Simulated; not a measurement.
# Ligand exchange: C3H8Mg + BH(CH3)(NH2) → C2H7MgN + BH(CH3)2

Species: C3H8Mg `C[CH2][Mg][CH3]`, singlet; BH(CH3)(NH2), singlet; C2H7MgN `C[CH2][Mg][NH2]`, singlet; BH(CH3)2, singlet. The partners trade CH3 for NH2: Mg–CH3 and B–NH2 bonds give way to Mg–NH2 and B–CH3.

Shapes, held fixed at every level: PBE0-D4/def2-TZVP. Programs: an electronic-structure code. Electronic energies: no zero-point or thermal term.

```json
{"level": "r2SCAN-D4/def2-TZVPP", "kind": "meta-GGA", "ΔE (kJ/mol)": "+61.2", "less CCSD(T)/def2-TZVPP": "-2.2", "core time (sum over the molecules)": "40 s"}
{"level": "r2SCAN0-D4/def2-TZVPP", "kind": "global hybrid", "ΔE (kJ/mol)": "+61.5", "less CCSD(T)/def2-TZVPP": "-1.9", "core time (sum over the molecules)": "42 s"}
{"level": "wB97X-V/def2-TZVPP", "kind": "range-separated hybrid", "ΔE (kJ/mol)": "+59.9", "less CCSD(T)/def2-TZVPP": "-3.5", "core time (sum over the molecules)": "79 s"}
{"level": "B2PLYP/def2-TZVPP", "kind": "double hybrid", "ΔE (kJ/mol)": "+62.7", "less CCSD(T)/def2-TZVPP": "-0.7", "core time (sum over the molecules)": "50 s"}
{"level": "MP2/def2-SVP", "kind": "perturbation theory", "ΔE (kJ/mol)": "+68.4", "less CCSD(T)/def2-TZVPP": "+5.0", "core time (sum over the molecules)": "–"}
{"level": "MP2/def2-TZVPP", "kind": "perturbation theory", "ΔE (kJ/mol)": "+61.2", "less CCSD(T)/def2-TZVPP": "-2.2", "core time (sum over the molecules)": "–"}
{"level": "CCSD(T)/def2-SVP", "kind": "coupled cluster or CI", "ΔE (kJ/mol)": "+70.6", "less CCSD(T)/def2-TZVPP": "+7.2", "core time (sum over the molecules)": "43 s"}
{"level": "CCSD(T)/def2-TZVPP", "kind": "coupled cluster or CI", "ΔE (kJ/mol)": "+63.4", "less CCSD(T)/def2-TZVPP": "0.0", "core time (sum over the molecules)": "15 min"}
```

The highest level, CCSD(T)/def2-TZVPP, gives ΔE = +63.4 kJ/mol; the levels span +59.9 to +70.6. The column of differences is taken from that level and isn't an error. No measured value is set beside it here. Outer-core shells of Mg are correlated in most correlated rows, in sets that cover them unevenly. Core time is wall time times threads, on shared x86 and Arm servers, and rough.

Run times: 27 timed runs behind this (inputs of 9 to 12 atoms) took 1.4 s to 1.9 min of wall time each (median 4.2 s), on 2 to 4 threads of Arm Neoverse V2 (where recorded). Of these: r2SCAN0-D4/def2-TZVPP single point (4 runs, 9 to 12 atoms), 2.9 to 4.7 s each; r2SCAN-D4/def2-TZVPP single point (4 runs, 9 to 12 atoms), 3.3 to 4.1 s each; wB97X-V/def2-TZVPP single point (4 runs, 9 to 12 atoms), 6 to 7.5 s each; PBE0-D4/def2-TZVP vibrational analysis (3 runs, 9 to 11 atoms), 65 to 91 s each. The times give a sense of scale, and aren't a controlled comparison. Some hosts were shared with other jobs. The program was a development build.
